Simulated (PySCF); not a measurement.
CH₇AlO₂S, neutral, multiplicity 1. Atoms are numbered in the order given.

```xyz
12

Al     0.5437     0.4335     0.0812
C      1.7326     0.0118    -1.4029
H      1.9704    -1.0657    -1.4225
H      2.6953     0.5468    -1.3225
H      1.3018     0.2692    -2.3855
O      0.7400    -0.3883     1.6031
H      0.7791     0.1065     2.4272
O     -0.2999     1.9304     0.2476
H     -0.2784     2.6376    -0.4020
S     -1.5071    -1.1803    -0.3364
H     -1.0298    -1.4559     0.9104
H     -2.3101    -0.1970     0.1322
```

The structure is a stationary point at r2SCAN-D4/def2-SVP. The structure was generated by enumeration; whether it is a known compound was not checked. One conformer was computed; it need not be the lowest.

Method: ωB97X/def2-TZVP (PySCF).

ESP charges are fitted to the potential on shells at 1.4 to 2.0 van der Waals radii. Atomic charges (e):

```tsv
atom	Mulliken	Löwdin	meta-Löwdin	IAO	ESP fit
Al1	0.65	-0.38	1.06	1.20	1.16
C2	-0.61	-0.49	-0.67	-0.83	-1.01
H3	0.13	0.14	0.12	0.15	0.24
H4	0.13	0.13	0.12	0.15	0.20
H5	0.12	0.13	0.12	0.14	0.19
O6	-0.64	-0.18	-0.82	-0.87	-0.86
H7	0.32	0.17	0.34	0.36	0.41
O8	-0.60	-0.16	-0.81	-0.86	-0.92
H9	0.31	0.17	0.34	0.36	0.43
S10	-0.25	0.28	-0.08	-0.08	-0.20
H11	0.24	0.11	0.16	0.16	0.19
H12	0.21	0.08	0.13	0.13	0.18
```
